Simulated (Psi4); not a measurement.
Input for Psi4:
```
memory 2 GB

molecule mol {
0 1
Cl   -0.939889   -1.512305   -1.164323
Ge    0.000000    0.000000   -0.000000
Cl    2.082483   -0.409659    0.146805
Cl   -0.286760    1.891828   -0.929979
Cl   -0.855834    0.030135    1.947498
}

set {
  basis 6-311g**
  reference rks
}

energy('pbe0')
print_variables()
```

Task: What does this run give for the nuclear repulsion energy, dipole moment?

Result: 
| Item | Result |
|---|---|
| nuclear repulsion energy | 805.3710 Eh |
| dipole moment | 0.00 D |
